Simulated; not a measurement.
Species: HBr, charge 0, singlet. HBr (bromane, SMILES Br).
B3LYP-D3(BJ)/def2-TZVP minimum from the program:
```xyz
2

Br     0.0000     0.0000    -0.0396
H      0.0000     0.0000     1.3852
```
Charge 0, spin multiplicity 1.

Quantity: atomisation energy (electronic, to ground-state atoms), in kcal/mol. Open shells are spin-unrestricted; no spin-orbit coupling. Correlated methods leave the cores frozen (noble-gas shells, and filled d and f shells in the p block). No relativity. CBS(X,Y): correlation extrapolated as X^-3, Hartree-Fock from the larger set (Q,5: extrapolated as (X+1)exp(-9√X)). A bracket is a step between two methods taken in the basis named. Double hybrids freeze cores in their MP2 part. For partners of very few electrons the exact lower level stands in for a higher one. Spin-orbit terms, left out, reach several kcal/mol for Br and I, and more for heavier atoms.

CCSD(T)/CBS(cc-pVQZ,cc-pV5Z) + [CCSDT(Q) - CCSD(T)]/cc-pV5Z + [CCSDTQ - CCSDT(Q)]/cc-pVTZ gives 93.5 kcal/mol.

Problem. How far off this value is PBE/def2-TZVPD, in which direction, and which of these levels come nearer: r2SCAN/def2-TZVPD, B3LYP/def2-TZVPD, wB97M-V/def2-TZVPD, B2PLYP/def2-TZVPD, CCSD(T)/CBS(cc-pVQZ,cc-pV5Z)?

Solution. PBE gives 93.0 kcal/mol, 0.5 kcal/mol below it. Differences of the others: r2SCAN/def2-TZVPD -0.3; B3LYP/def2-TZVPD -1.6; wB97M-V/def2-TZVPD -1.6; B2PLYP/def2-TZVPD -2.8; CCSD(T)/CBS(cc-pVQZ,cc-pV5Z) 0.0 kcal/mol. Nearer than PBE: r2SCAN/def2-TZVPD, CCSD(T)/CBS(cc-pVQZ,cc-pV5Z).
